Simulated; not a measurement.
The numbers below are computed, except where a source is named.
Sm+, configuration [Kr] 4d10 4f6 5s1.75 5p6 6s1 5d0.25 (fractional occupations, a model configuration). Code: a radial shooting solver on a logarithmic mesh with Libxc functionals. Model: scalar-relativistic Kohn-Sham, PBEsol, spin-polarised, spherical densities, point nucleus; open shells are filled with parallel spins first (spin-orbit coupling, left out, can overturn this in heavy ions).

Unscreened Slater integrals over Kohn-Sham orbitals (hartree). They are taken over the spin-up orbitals.

F0(5d,5d): 0.33457
F2(5d,5d): 0.16879
F4(5d,5d): 0.10942
F0(5d,6s): 0.26814
G2(5d,6s): 0.089411
F0(5d,4f): 0.43376
F2(5d,4f): 0.10774
F4(5d,4f): 0.053457
G1(5d,4f): 0.061142
G3(5d,4f): 0.045250
G5(5d,4f): 0.033468
F0(5d,5p): 0.40344
F2(5d,5p): 0.18127
G1(5d,5p): 0.20405
G3(5d,5p): 0.12458
F0(6s,6s): 0.23785
F0(6s,4f): 0.30727
G3(6s,4f): 0.013353
F0(6s,5p): 0.29402
G1(6s,5p): 0.023579
F0(4f,4f): 0.96580
F2(4f,4f): 0.44421
F4(4f,4f): 0.27591
F6(4f,4f): 0.19772
F0(4f,5p): 0.64766
F2(4f,5p): 0.23394
G2(4f,5p): 0.13488
G4(4f,5p): 0.10131
F0(5p,5p): 0.54951
F2(5p,5p): 0.29504

Derived for the open shells (J is the average intra-shell exchange parameter used in DFT+U). 4f: F4/F2 = 0.621, F6/F2 = 0.445, J = (286 F2 + 195 F4 + 250 F6)/6435 = 0.03579 hartree. 5d: Racah B = F2/49 - 5 F4/441 = 0.002204 hartree, C = 35 F4/441 = 0.008684 hartree, C/B = 3.94, F4/F2 = 0.648, J = (F2 + F4)/14 = 0.01987 hartree.

Run time: the run behind this took 0.24 s of wall time on one thread (processor not recorded).
